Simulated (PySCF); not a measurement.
CH₃F₃SeSi.
Atom-mapped SMILES: `[F:1][C:2]([F:3])([F:4])[Se:5][SiH3:6]` (hydrogens: H7, H8, H9 on Si6)

Cartesian coordinates in Å at the PBE0-D3(BJ)/def2-SVP level; atoms count from 1:
```
atom  x, y, z in Å
F1    -1.0355    1.3539    0.7062
C2    -1.4927    0.4720   -0.1762
F3    -2.6964    0.8630   -0.5696
F4    -1.6170   -0.6917    0.4548
Se5   -0.3347    0.3418   -1.7581
Si6    1.5118   -0.4655   -0.6570
H7     1.9960    0.5127    0.3571
H8     1.2152   -1.7737   -0.0096
H9     2.5104   -0.6299   -1.7507
```

Level: CAM-B3LYP/def2-SVPD in PySCF, non-relativistic, on one gas-phase PBE0-D3(BJ)/def2-SVP geometry that isn't relaxed in the solvent. The solvent is an IEF-PCM continuum (Bondi radii, 1.10 Å for H, scaled by 1.2), and excitations are vertical TDDFT with non-equilibrium linear response and a frozen core. Specific hydrogen bonds and non-electrostatic terms are outside this model. Spin–orbit coupling is left out although an atom past zinc is present.

Gas-phase singlets (H = HOMO, L = LUMO):

```
state  E (eV)  λ (nm)      f  leading configurations
   S1   4.968     250  0.002                 H→L 89%
   S2   6.018     206  0.019               H→L+1 90%
   S3   7.032     176  0.010    H→L+2 54%, H→L+3 26%
   S4   7.069     175  0.004    H-1→L 52%, H→L+4 32%
   S5   7.193     172  0.012    H→L+3 44%, H→L+2 34%
```

Question: How does the list change in chloroform (ε = 4.711)?

Answer: 
```tsv
state	E (eV)	λ (nm)	f	leading configurations	change by rank (eV)
S1	5.002	248	0.004	H→L 90%	+0.034
S2	6.096	203	0.028	H→L+1 91%	+0.078
S3	7.095	175	0.014	H-1→L 56%, H→L+6 16%	+0.063
S4	7.108	174	0.024	H→L+2 62%, H→L+3 13%	+0.039
S5	7.217	172	0.011	H→L+3 38%, H→L+7 35%	+0.024
```

Question: The ground-state energy changes by -0.050 eV from gas to chloroform. By how much does the total energy of gas-phase S1 change?

Answer: E(S1) = E(S0) + excitation energy, so it changes by -0.050 + 0.034 = -0.016 eV: it is lowered less than the ground state, which is what a blue shift means. This is the vertical state, with the slow part of the continuum still set for S0.

Question: How do the frontier levels move from gas to chloroform?

Answer: 
```
orbital  gas (eV)  solvent (eV)  change (eV)                    Löwdin shares, gas               Löwdin shares, solvent
 LUMO+2      1.11          1.26        +0.15   Si6 38 %, Se5 20 %, H9 13 %, C2 8 %  Si6 35 %, Se5 22 %, H9 10 %, C2 8 %
 LUMO+1      0.47          0.64        +0.17   Se5 42 %, Si6 24 %, H9 10 %, C2 9 %  Se5 45 %, Si6 22 %, C2 10 %, H9 9 %
   LUMO      0.07          0.23        +0.16   Se5 49 %, Si6 20 %, C2 10 %, H8 6 %  Se5 51 %, Si6 19 %, C2 11 %, H8 6 %
   HOMO     -8.82         -8.74        +0.08            Se5 74 %, Si6 10 %, C2 7 %           Se5 74 %, Si6 10 %, C2 7 %
 HOMO-1    -10.69        -10.57        +0.12            Se5 60 %, Si6 19 %, C2 6 %   Se5 60 %, Si6 19 %, C2 5 %, H7 4 %
 HOMO-2    -11.52        -11.35        +0.17  Si6 25 %, H9 21 %, Se5 20 %, C2 11 %  Si6 29 %, H9 25 %, Se5 16 %, C2 9 %
 HOMO-3    -11.99        -11.77        +0.22   Si6 42 %, H8 24 %, H7 23 %, Se5 7 %  Si6 42 %, H8 23 %, H7 23 %, Se5 7 %
```

The HOMO–LUMO gap goes from 8.90 to 8.97 eV.

Hardware: one thread of an Arm Neoverse V1, no GPU (shared host). Cost: 22 s of wall time, 0.84 GiB resident at most. This is the whole response run at CAM-B3LYP/def2-SVPD in chloroform, SCF included.
